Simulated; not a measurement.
Q: Charge is removed step by step from the 7s1/2 level of Lr, starting from [Rn] 5f14 7s2 7p1. Calculated with a radial shooting solver on a logarithmic mesh with Libxc functionals: Dirac Kohn-Sham, LDA (Slater exchange, Perdew-Wang correlation), spin-unpolarised, spherical densities, finite nucleus; open shells fill j = l - 1/2 first; Fermi nuclear charge, rms radius 5.95 fm (estimated from 0.836 A^(1/3) + 0.57 fm). At the starting occupation the eigenvalue is -6.274 eV. Estimate the energy to remove one whole electron from this level, the eigenvalue at the end, and how far E(n) bends from a straight line.

A: Delta-SCF 9.280 eV; final eigenvalue -12.429 eV; the deviation from the straight line is -0.771 eV at 0.5 electron removed, the largest on the grid computed. Slater's transition state (half an electron removed) gives 9.244 eV. Integrating minus the eigenvalue over the occupation (Janak's theorem) gives 9.280 eV. The mean slope of the eigenvalue, de/dn, is 6.15 eV per electron.

Timing: 9 timed runs behind this took 0.21 to 0.25 s of wall time each (median 0.23 s), on one thread (processor not recorded).
